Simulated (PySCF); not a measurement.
These are PySCF with PBE-D3(BJ)/def2-TZVP // TPSS-D3(BJ)/def2-SVP values and carry that method's errors. All species are isolated molecules in the gas phase. One relaxed conformer stands for a flexible species; it need not be the lowest. 

Reference species: [Cu(CO)(CH3)] (neutral, multiplicity 1).

The mean distance from the central atom to its bonded neighbours is 1.875 Å and the HOMO comes out as -5.66 eV. The LUMO is -3.18 eV.

Changed species: [Cu(CNH)(OH)] (L = CNH, X = OH; the reference has L = CO, X = CH3).

Q: What does the change do to the mean distance from the central atom to its bonded neighbours, HOMO and LUMO?

A: the mean distance from the central atom to its bonded neighbours falls by 0.098 Å, to 1.777 Å; the HOMO rises by 0.50 eV, to -5.16 eV; the LUMO rises by 0.96 eV, to -2.22 eV.
